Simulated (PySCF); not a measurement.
**Polarisability and C₆ of Po³⁺ (polonium, charge +3)**

[Xe] 4f14 5d10 6s2 6p1, 2P determinant. Calculation: PySCF 2.14, in aug-cc-pVQZ-PP with ECP60MDF (7s7p5d3f2g, 92 functions); scalar relativity through the core potential. Coupled (time-dependent) response in atomic units; α is the mean over directions.

```csv
method,mean α (bohr³),"α xx, yy, zz",C₆ (like pair),S(−4)
BLYP,10.85,"10.49, 11.57, 10.49",68.20,26.54
TPSS,11.05,"10.71, 11.74, 10.71",70.36,27.18
```

S(−4) is the Cauchy moment in α(ω) = α(0) + S(−4) ω² + …

Spin-orbit coupling is absent.

α(iu) at BLYP:

```tsv
u (hartree)	α(iu) (bohr³)
0	10.85
0.0500	10.78
0.100	10.59
0.200	9.906
0.300	8.982
0.500	7.084
0.750	5.276
1.00	4.084
1.50	2.715
2.00	1.967
3.00	1.175
5.00	0.5432
```

A single London oscillator, α(iu) = α/(1 + u²/ω²), gives C₆ = (3/4) ω α². Matching the computed C₆ needs ω = 4 × 68.20 / (3 × 10.85²) = 0.772 hartree.

For an ion, C₆ is the dispersion term alone; charge-induced terms of lower order in 1/R come first.

The components differ because the open shell of this determinant is not spherical; for a pure term their mean is the scalar polarisability.

Energies and moments cover only the electrons outside the core potential. Spin-orbit coupling, absent here, splits the open shell strongly.
